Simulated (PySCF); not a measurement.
Numbering as in the mapped SMILES `[N:1]#[C:2][CH:3]1[CH2:4][CH2:5][CH2:6][CH2:7]1`. Hydrogens are named by the atom that carries them. Ha(C4), Ha(C5), Ha(C6), Ha(C7) are cis to C2 on the ring; Hb(C4), Hb(C5), Hb(C6), Hb(C7) are trans to C2 on the ring.

GIAO shifts from PySCF 2.14 on PBE0-D3(BJ)/def2-TZVP geometries (one conformer, non-relativistic, equivalent nuclei averaged), against TMS at the same level and in the same medium; PCM means IEF-PCM chloroform.

Measured (solution, not stated per compound (mostly CDCl3 or CCl4); Pretsch, Buehlmann, Badertscher, Structure Determination of Organic Compounds, 4th ed. (2009)): C3 27.0, C4/C7 30.5, C5/C6 24.2 ppm.

Which unscaled values do B97-2/pcSseg-2, gas; WP04/pcSseg-2, PCM; wB97X-D/pcSseg-2, PCM give, and how close are they?

Answers


```
atoms  measured  B97-2/pcSseg-2, gas  WP04/pcSseg-2, PCM  wB97X-D/pcSseg-2, PCM
   C3      27.0                 29.1                33.4                   29.6
C4/C7      30.5                 36.2                38.8                   36.5
C5/C6      24.2                 31.3                33.9                   31.5
```

Mean absolute error for 13C: B97-2/pcSseg-2, gas 5.0, WP04/pcSseg-2, PCM 8.1, wB97X-D/pcSseg-2, PCM 5.3 ppm.

Wall-clock times with 16 atoms in the input: B97-2/pcSseg-2 NMR shielding, 64 s; WP04/pcSseg-2 NMR shielding, 68 s; wB97X-D/pcSseg-2 NMR shielding, 88 s. They ran on one thread of Arm Neoverse V1. This isn't a like-for-like benchmark. The hosts were shared with other jobs, which can slow a run.
